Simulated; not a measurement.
Basis sets compared for tetramethylammonium tetrafluoroborate (C₄H₁₂BF₄N). The state is a singlet with charge 0. Geometry PBE-D4/def2-SVP. The program on 4 threads of Arm Neoverse V2 on a shared host; times are rough, and most runs start from earlier orbitals.

```xyz
22

C    -2.242    0.080   -0.693
N    -0.813    0.029   -0.256
C     0.023   -0.641   -1.318
C    -0.703   -0.754    1.029
C    -0.301    1.431   -0.035
H    -2.600   -0.949   -0.883
H    -2.848    0.545    0.105
H    -2.318    0.679   -1.619
H    -0.121   -0.094   -2.267
H     1.083   -0.601   -1.001
H    -0.319   -1.687   -1.422
H    -1.256   -0.209    1.816
H    -1.153   -1.750    0.864
H     0.368   -0.847    1.291
H    -0.950    1.922    0.713
H    -0.346    1.971   -0.997
H     0.741    1.366    0.334
F     2.242   -1.412    0.718
B     2.793   -0.100    0.882
F     1.961    0.591    1.820
F     4.104   -0.144    1.295
F     2.654    0.572   -0.376
```

Binding counts from free atoms (C triplet, N quartet, H doublet, F doublet, B doublet) in the same basis, without a counterpoise term.

```csv
level,functions,energy (Eh),HOMO (eV),LUMO (eV),binding per atom (eV),wall time
PBE-D4/def2-SVP,200,-637.6403,-6.41,-0.85,4.26,2.9 s
PBE0-D4/def2-SVP,200,-637.6875,-8.64,0.04,4.18,4.7 s
```

Task: Estimate the rows for PBE-D4/def2-TZVP, PBE0-D4/def2-TZVP (with forces).

Result: 
```
                          level  functions  energy (Eh)  HOMO (eV)  LUMO (eV)  binding per atom (eV)  wall time
               PBE-D4/def2-TZVP        382    -638.3919      -6.91      -1.19                   4.20      6.5 s
PBE0-D4/def2-TZVP (with forces)        382    -638.4303      -9.02      -0.35                   4.12       19 s
```
